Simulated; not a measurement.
Reactions of C2H8BNO (`CNB(C)O`).

Computed with an electronic-structure code on PBE0-D4/def2-TZVP structures; ΔE is electronic, products minus reactants. CCSD(T)/CBS adds triple-zeta CCSD(T) − MP2 to the extrapolated MP2 energy (def2 sets, frozen cores). This one scheme is used for every species. Functionals use def2-TZVPP. Triplets are unrestricted, without spin–orbit coupling. Each species was taken in one conformer, which may not be the lowest.

| reaction | CCSD(T)/CBS(def2) (kcal/mol) |
| --- | --- |
| `CNB(C)O` → `[CH2]` (triplet) + `CNBO` | 113.0 |
| `CNB(C)O` + `CO[SiH](O)Cl` → `CB(O)O` + `CN[SiH](Cl)OC` | 7.1 |
| `CNB(C)O` + `[AlH2][CH2][SiH3]` → `C[SiH2][CH2][AlH2]` + `CB(N)O` | ? |
| `CNB(C)O` + NH₃ → `CNB(C)N` + H₂O | ? |
| `CNB(C)O` + `NB(Cl)Cl` → `CNB(Cl)Cl` + `CNBO` | 16.0 |
| `CNB(C)O` → `BNCOC` | 61.6 |

Problem. Fill in the missing values. (An estimate is asked.)

Solution. The program gave: `CNB(C)O` + `[AlH2][CH2][SiH3]` → `C[SiH2][CH2][AlH2]` + `CB(N)O`: -19.9 kcal/mol; `CNB(C)O` + NH₃ → `CNB(C)N` + H₂O: +5.8 kcal/mol.

Largest T1 diagnostic: 0.012, for `BNCOC`.

Wall times of runs on species here: PBE0-D4/def2-TZVP vibrational analysis (9 runs), 0.8 s to 3.3 min each. They ran on 2 to 4 threads of various AMD EPYC, Arm Neoverse and Intel Xeon processors (where recorded). Some shared hosts; development build.
